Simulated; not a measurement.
Consider the redistribution: `[SiH3][Se]BCl` + `C[SiH2][GaH2]` → `[SiH3][SiH2][GaH2]` + `C[Se]BCl`.

Calculated with an electronic-structure code (gas phase, PBE0-D4/def2-TZVP geometries, no zero-point term in ΔE). CCSD(T)/CBS adds triple-zeta CCSD(T) − MP2 to the extrapolated MP2 energy (def2 sets, frozen cores). DFT in def2-TZVPP. B3LYP here is the variant with VWN-RPA as its local correlation; programs differ in this. For Ga, Se outer-core shells are correlated without core-valence functions, which leaves a few kJ/mol of doubt a bond. Scalar relativity is left out up to krypton. Each species was taken in one conformer, which may not be the lowest.

`[SiH3][Se]BCl`:

Cartesian coordinates in Å:
```
Si 0.856 1.020 -0.512
Se 0.675 -0.464 1.227
B -0.992 -1.223 0.646
Cl -1.736 -2.491 1.581
H -0.296 1.953 -0.510
H 2.118 1.765 -0.288
H 0.914 0.291 -1.802
H -1.540 -0.850 -0.344
```

`C[SiH2][GaH2]`:

Z-matrix (Å, degrees):
```
C
Si 1 1.880
H 1 1.092 2 110.8
H 1 1.092 2 111.0 3 120.2
H 1 1.092 2 110.8 3 -119.6
Ga 2 2.414 1 114.4 3 59.8
H 2 1.494 1 109.6 3 -178.2
H 2 1.494 1 109.6 3 -62.2
H 6 1.575 2 120.8 1 -179.9
H 6 1.577 2 122.1 1 0.1
```

`[SiH3][SiH2][GaH2]`:

```xyz
10

Si   -1.253    1.171   -0.405
Si   -0.237   -0.574    0.781
Ga    1.914   -1.034   -0.192
H    -2.595    1.502    0.146
H    -1.409    0.788   -1.835
H    -0.401    2.390   -0.343
H    -0.128   -0.157    2.208
H    -1.141   -1.758    0.716
H     3.199   -0.280    0.310
H     2.050   -2.049   -1.385
```

`C[Se]BCl`:

Cartesian coordinates in Å:
```
C -1.136 -0.728 -0.256
Se -0.505 1.118 -0.228
B 1.304 0.839 0.294
Cl 2.371 2.208 0.480
H -1.482 -0.963 -1.260
H -0.316 -1.387 0.023
H -1.955 -0.827 0.453
H 1.719 -0.260 0.495
```

| level | ΔE (kJ/mol) | difference from CCSD(T)/CBS |
| --- | --- | --- |
| PBE-D4 | 68.1 | -14.9 |
| r2SCAN-D4 | 78.2 | -4.8 |
| B3LYP-D4 | 78.1 | -4.9 |
| ωB97M-V | 86.8 | 3.8 |
| B2PLYP | 81.3 | -1.7 |
| PBE | 68.0 | -15.0 |
| SCS-MP2/def2-TZVPP | 85.2 | 2.2 |
| MP2/def2-QZVPP | 89.8 | 6.8 |
| MP2/CBS(def2) | 91.9 | 8.9 |
| CCSD/CBS(def2) | 85.2 | 2.2 |
| CCSD(T)/CBS | 83.0 | 0 |

Largest T1 diagnostic among the species: 0.014.

From PBE to PBE0 (25 % exact exchange), in def2-TZVPP and without D4, ΔE moves by +6.6 kJ/mol. In def2-TZVPP, CCSD(T) changes the Hartree–Fock value by −14.2 kJ/mol (the triples alone add −2.2 kJ/mol) and MP2 changes it by −5.3 kJ/mol.

CCSD(T)/CBS has its own doubt, a few kJ/mol and more with outer-core shells, so smaller differences from it don't rank the levels.

Wall-clock times of runs on species here (8 to 10 atoms): PBE-D4/def2-TZVPP single point (4 runs), 1.9 to 3.9 s each; B3LYP-D4/def2-TZVPP single point (4 runs), 3.5 to 8 s each; B97M-V/def2-TZVPP single point (3 runs), 7 to 16 s each; wB97M-V/def2-TZVPP single point (4 runs), 8.5 to 21 s each; PBE0-D4/def2-TZVP relaxation (4 runs), 47 s to 2.5 min each; PBE0-D4/def2-TZVP vibrational analysis (3 runs), 91 s to 3.1 min each. They ran on 2 to 4 threads of Arm Neoverse V1 or Arm Neoverse V2. The hosts were shared, and the program was a development build.
